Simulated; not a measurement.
Reaction (redistribution): `C[O][In]([CH3])[SH]` + `[NH2][Al]([Cl])[Cl]` → `C[O][In]([NH2])[SH]` + `[CH3][Al]([Cl])[Cl]`

Computed with an electronic-structure code on PBE0-D4/def2-TZVP structures; ΔE is electronic, products minus reactants. CCSD(T)/CBS is the MP2 limit (def2-TZVPP, def2-QZVPP) plus CCSD(T) − MP2 in def2-TZVPP, frozen cores. Functionals use def2-TZVPP. HSE06 is defined as in plane-wave codes. def2 core potentials past Kr. For In outer-core shells are correlated without core-valence functions, which leaves a few kJ/mol of doubt a bond. One conformer a species, not always the lowest.

Question: Is it downhill or uphill in electronic energy at CCSD(T)/CBS, and by how much? (An estimate is asked.)

Answer: Computed: Uphill: ΔE = +16.3 kcal/mol.

Question: What do these levels give: revPBE-D4, r2SCANh-D4, B2PLYP, PBE-QIDH, revPBE, PBE0, r2SCAN0, HSE06, BHLYP, HF/def2-SVP, HF/def2-TZVPP, HF/def2-QZVPP? (Estimate.)

Answer: The calculation gave: revPBE-D4 15.2, r2SCANh-D4 17.1, B2PLYP 17.1, PBE-QIDH 17.0, revPBE 15.1, PBE0 16.3, r2SCAN0 17.4, HSE06 16.2, BHLYP 17.8, HF/def2-SVP 18.8, HF/def2-TZVPP 18.1, HF/def2-QZVPP 18.1 kcal/mol.

Largest T1 diagnostic among the species: 0.015.

From PBE to PBE0 (25 % exact exchange), in def2-TZVPP and without D4, ΔE moves by +0.9 kcal/mol. Leaving LDA and LC-ωPBE aside and taking each functional with its dispersion term where it has one, the values, not all of them listed here, spread over 2.5 kcal/mol, from revPBE-D4 to BHLYP-D4. LDA lies +0.9 kcal/mol from PBE without D4.

Wall times of runs on species here (6 to 12 atoms): CCSD(T)/def2-SVP single point (4 runs), 1 to 19 s each on 2 to 4 threads, plus one NVIDIA H100 GPU for one of the runs; PBE0-D4/def2-TZVP vibrational analysis (4 runs), 49 s to 6.7 min each on 2 to 4 threads, plus one NVIDIA H100 GPU for one of the runs. They ran on AMD EPYC 7R13 or Arm Neoverse V2 (where recorded). Some hosts and some GPUs were shared, and the program was a development build.
